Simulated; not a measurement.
Results at the PBE0-D4/def2-TZVP geometry: HOMO energy (PBE0/def2-TZVPP) -7.00 eV; size of the dipole moment (PBE/def2-TZVPP) 1.01 D; LUMO energy (PBE0/def2-TZVPP) -0.06 eV.

Each molecule was computed in one conformer, which needn't be the lowest.

Q: Which molecule gave them?
A. `CCO[SiH2]P`
B. `[CH3][Ga]([SiH3])[GeH]([CH3])[SiH3]`
C. `C[SiH](C)OP`
D. `F[CH2][GaH][SH]`

A: C. The others give `F[CH2][GaH][SH]`: -7.68, 1.93, -1.31; `CCO[SiH2]P`: -7.61, 1.51, 0.41; `[CH3][Ga]([SiH3])[GeH]([CH3])[SiH3]`: -6.73, 1.73, -2.00.

Wall times of runs on species here: PBE0-D4/def2-TZVP relaxation (4 runs), 7.5 s to 1.8 min each. They ran on 4 threads of various AMD EPYC and Intel Xeon processors, plus one NVIDIA H100 GPU for one of the runs. Shared hosts and GPUs; development build.
